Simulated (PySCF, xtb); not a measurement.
Al(H)(Me)2(NH3) (C2H10AlN), SMILES N.[CH3][AlH][CH3] (of its parts, which are bonded in the computed structure), neutral, multiplicity 1.

GFN2-xTB (xtb 6.7.1) at its own geometry gives an orbital gap of 6.02 eV and a dipole moment of 5.07 D.

Geometry: B3LYP-D3(BJ)/def2-SVP. The structure was generated by enumeration; whether it is a known compound was not checked.

What does B3LYP/def2-TZVP in PySCF give? (Estimate from the structure and the level; the computed values follow.)

gap 6.18 eV (levels -6.69 and -0.51 eV), dipole 5.08 D.
